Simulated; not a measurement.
Reactions of C₇H₉N (`Cc1cncc(C)c1`).

Calculated with an electronic-structure code (gas phase, PBE0-D4/def2-TZVP geometries, no zero-point term in ΔE). CCSD(T)/CBS adds triple-zeta CCSD(T) − MP2 to the extrapolated MP2 energy (def2 sets, frozen cores). This one scheme is used for every species, atoms too. For atomizations the MP2-based limit and the directly extrapolated one differ by several kJ/mol either way, and by 10 to 25 for some Ge, Se and Sn compounds, so smaller differences from it don't rank the levels. Functionals use def2-TZVPP. B3LYP here is the variant with VWN-RPA as its local correlation; programs differ in this. Open shells (•) are unrestricted, without spin–orbit coupling. Spin–orbit coupling would lower the free atoms: a little for C. Bonds to Ge, Mg, Se are less sure, by a few kJ/mol each and by 10 to 20 or more in all where they break to atoms, as the def2 sets lack core-valence functions. Scalar relativity is left out up to krypton. Each species was taken in one conformer, which may not be the lowest.

```
                                                                  reaction  CCSD(T)/CBS(def2) (kcal/mol)
            `Cc1cncc(C)c1` + `[OH][Mg][OH]` → `C[O][Mg][OH]` + `Cc1cccnc1`                          16.6
                                   `Cc1cncc(C)c1` + H₂ → `Cc1cccnc1` + CH₄                         -13.8
                                         `Cc1cncc(C)c1` → 7 C• + 9 H• + N•                             ?
                                             `Cc1cncc(C)c1` → `Cc1cccnc1C`                          -1.8
                                             `Cc1cncc(C)c1` → `Cc1ccccc1N`                          -5.8
      `Cc1cncc(C)c1` + `[CH3][GeH2][SH]` → `C[S][GeH2][CH3]` + `Cc1cccnc1`                             ?
                                           `Cc1cncc(C)c1` → `N#CC1=CCCCC1`                          10.4
                                             `Cc1cncc(C)c1` → `Cc1ccncc1C`                             ?
                          `Cc1cncc(C)c1` → `[CH2]` (triplet) + `Cc1cccnc1`                         106.5
`Cc1cncc(C)c1` + `C[O][GeH2][SeH]` → `C[O][GeH]([CH3])[SeH]` + `Cc1cccnc1`                          -7.5
```

**Question.** Fill in the missing values. (Estimate.)

**Answer.** The program gave: `Cc1cncc(C)c1` → 7 C• + 9 H• + N•: +1827.5 kcal/mol; `Cc1cncc(C)c1` + `[CH3][GeH2][SH]` → `C[S][GeH2][CH3]` + `Cc1cccnc1`: +5.4 kcal/mol; `Cc1cncc(C)c1` → `Cc1ccncc1C`: -1.1 kcal/mol.

Largest T1 diagnostic: 0.012, for `N#CC1=CCCCC1`.

Wall times of runs on species here (2 to 17 atoms): PBE0-D4/def2-TZVPP single point (15 runs), 0.05 to 16 s each on 2 to 4 threads, plus one NVIDIA H100 GPU for 7 of the runs; CCSD(T)/def2-TZVPP single point (15 runs), 0.1 to 73 s each on 2 to 4 threads, plus one NVIDIA H100 GPU for 10 of the runs; PBE0-D4/def2-TZVP relaxation (15 runs), 0.15 to 67 s each on 2 to 4 threads, plus one NVIDIA H100 GPU for 8 of the runs; PBE0-D4/def2-TZVP vibrational analysis (8 runs), 0.15 s to 2.9 min each on 2 to 4 threads, plus one NVIDIA H100 GPU for one of the runs. They ran on various AMD EPYC and Arm Neoverse processors (where recorded). Some hosts and some GPUs were shared, and the program was a development build.
